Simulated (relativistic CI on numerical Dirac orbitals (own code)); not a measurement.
## Fl⁹⁰⁺: computed level list

Computed by Dirac-Coulomb-Breit CI, separate exchange-only KLI orbitals for each configuration, a model potential for QED, unscaled Slater integrals (own radial code, finite nucleus).

Configuration list (outside the closed core [Ne]): 3s2.3p6.3d6, 3s2.3p5.3d7, 3s2.3p4.3d8, 3s.3p6.3d7, 3p6.3d8, 3s2.3p6.3d5.4s, 3s.3p5.3d8, 3s2.3p6.3d5.4p, 3s2.3p6.3d5.4d, 3s2.3p4.3d7.4s, 3s2.3p5.3d6.4s, 3s2.3p6.3d5.4f, 3s2.3p6.3d4.4s2, 3s2.3p6.3d5.5s, 3s2.3p5.3d5.4s2, 3s.3p6.3d6.4s. Levels of other configurations are missing.

The lowest level is 3s2.3p6.3d6 3F_4, with 43 % of that term; Hund's rules for 3s2.3p6.3d6 give 5D with J = 4, of which the calculation keeps J, while another term leads.

```tsv
No.	Configuration	Term	J	E (eV)	%	Next component (%)	Landé g
1	3s2.3p6.3d6	3F	4	0.00	43	21 5D	1.179
2	3s2.3p6.3d6	3P	2	16.59	34	23 3D	1.187
3	3s2.3p6.3d6	3P	0	55.17	60	32 1S	
4	3s2.3p6.3d6	5D	4	522.23	47	23 3H	1.165
5	3s2.3p6.3d6	5D	3	523.99	50	32 3F	1.265
6	3s2.3p6.3d6	3H	6	530.71	62	38 1I	1.071
7	3s2.3p6.3d6	3G	5	533.10	63	37 3H	1.108
8	3s2.3p6.3d6	5D	1	534.10	37	32 3P	1.158
9	3s2.3p6.3d6	3F	2	549.76	46	29 3P	0.997
10	3s2.3p6.3d6	3D	3	551.66	35	24 1F	1.053
11	3s2.3p6.3d6	3P	0	566.50	49	46 1S	
12	3s2.3p6.3d6	1G	4	576.94	52	25 3F	1.032
13	3s2.3p6.3d6	3F	3	581.14	60	34 1F	1.036
14	3s2.3p6.3d6	3P	1	582.82	78	18 3D	1.290
15	3s2.3p6.3d6	1D	2	583.15	34	26 3P	1.096
16	3s2.3p6.3d6	5D	2	1055.71	66	19 3P	1.380
17	3s2.3p6.3d6	5D	0	1060.15	68	29 1S	
18	3s2.3p6.3d6	3H	4	1061.08	42	31 3F	1.090
19	3s2.3p6.3d6	3H	5	1066.75	63	37 3G	1.063
20	3s2.3p6.3d6	5D	3	1067.60	41	18 3G	1.185
21	3s2.3p6.3d6	1I	6	1068.84	62	38 3H	1.032
22	3s2.3p6.3d6	3F	3	1082.67	42	34 3G	0.976
23	3s2.3p6.3d6	1G	4	1084.86	47	42 3G	1.011
24	3s2.3p6.3d6	3D	1	1085.32	51	36 3P	0.958
25	3s2.3p6.3d6	3F	2	1090.46	35	30 3P	1.029
26	3p5.3d7(4F)	5G°	6	1104.81	53	40 3H°	1.212
27	3s2.3p6.3d6	3F	2	1113.55	62	23 3P	0.891
28	3s2.3p6.3d6	3F	4	1121.55	63	32 1G	1.138
29	3p5.3d7(2G)	3G°	5	1123.02	47	33 5F°	1.193
30	3p5.3d7(2D)	3P°	0	1127.64	61	33 1S°	
31	3p5.3d7(2P)	3D°	3	1128.99	49	19 3F°	1.203
32	3s2.3p6.3d6	1D	2	1151.27	67	15 3P	1.031
33	3p5.3d7(2P)	3P°	2	1154.99	34	26 1D°	1.230
34	3p5.3d7(2D)	3F°	4	1155.73	56	21 5D°	1.224
35	3p5.3d7(2D)	3P°	2	1176.29	34	23 1D°	1.190
36	3p5.3d7(4F)	3F°	4	1184.75	43	19 5D°	1.175
37	3s2.3p6.3d6	1S	0	1186.12	74	25 3P	
38	3p5.3d7(2D)	3D°	3	1189.31	50	16 1F°	1.189
39	3p5.3d7(2D)	3D°	3	1208.23	40	20 1F°	1.205
40	3p5.3d7(2P)	1P°	1	1211.57	31	25 3D°	1.198
41	3p5.3d7(2D)	3P°	1	1235.37	33	29 1P°	1.122
42	3s2.3p6.3d6	3P	1	1598.38	54	46 5D	1.472
43	3s2.3p6.3d6	1G	4	1614.27	31	25 3F	1.014
44	3s2.3p6.3d6	1D	2	1626.97	25	24 3P	1.137
45	3s2.3p6.3d6	3F	3	1631.29	34	21 1F	1.047
46	3p5.3d7(4F)	5G°	5	1639.48	56	16 5F°	1.204
47	3p5.3d7(4F)	5G°	6	1643.90	36	33 3H°	1.151
48	3p5.3d7(4F)	5F°	4	1655.67	29	23 3G°	1.171
49	3p5.3d7(4P)	5D°	3	1664.47	21	18 3D°	1.139
50	3p5.3d7(4F)	3D°	2	1664.88	37	21 5D°	1.247
51	3p5.3d7(2H)	3I°	7	1666.02	100		1.111
52	3p5.3d7(4P)	5D°	4	1670.11	46	23 3G°	1.262
53	3p5.3d7(4P)	3P°	1	1671.68	56	21 5D°	1.497
54	3p5.3d7(4P)	5S°	2	1681.39	26	21 3F°	1.287
55	3p5.3d7(2F)	3F°	4	1682.39	32	16 3G°	1.165
56	3p5.3d7(2H)	3H°	5	1683.64	39	38 3G°	1.116
57	3p5.3d7(4P)	3D°	3	1689.62	29	21 5D°	1.330
58	3p5.3d7(2D)	3D°	3	1690.91	38	37 3F°	1.102
59	3p5.3d7(2F)	3G°	5	1691.00	56	27 1H°	1.097
60	3p5.3d7(2H)	3H°	6	1692.22	61	34 1I°	1.085
61	3p5.3d7(2F)	1G°	4	1693.18	42	27 3G°	1.071
62	3p5.3d7(2G)	3F°	2	1706.10	43	18 1D°	0.942
63	3p5.3d7(4P)	3D°	1	1709.54	52	21 1P°	0.750
64	3p5.3d7(2D)	3D°	2	1724.18	45	17 3F°	1.055
65	3p5.3d7(2H)	3G°	3	1729.12	28	19 3D°	1.113
66	3p5.3d7(2D)	3P°	0	1729.56	62	36 5D°	
67	3p5.3d7(2F)	3D°	2	1733.08	23	21 3P°	1.287
68	3p5.3d7(4F)	3F°	3	1733.09	43	24 3G°	1.089
69	3p5.3d7(2H)	3G°	5	1736.48	41	35 1H°	1.064
70	3p5.3d7(2F)	3F°	4	1738.10	48	23 3G°	1.106
```

Energies count from the lowest computed level; ° marks odd parity. Percentages are summed over parent terms; the parents shown are those of the largest component, closed shells are left out there.

The mean weight of the leading LS term, summed over parents, in these 70 levels is 47 %, and that of the leading jj configuration (from the same eigenvectors) 100 %, so jj coupling describes them better and the LS labels are nominal.

At this charge energies of transitions that change n are usually good to better than 1 %, and those within a shell (Δn = 0) to a few per cent.

LS names give the leading component of a level, which can be under half, so a name can repeat, a term be missing and a line seem to break the LS rules.

Cost: the calculation behind this needed 1.9 s on one thread (processor not recorded).
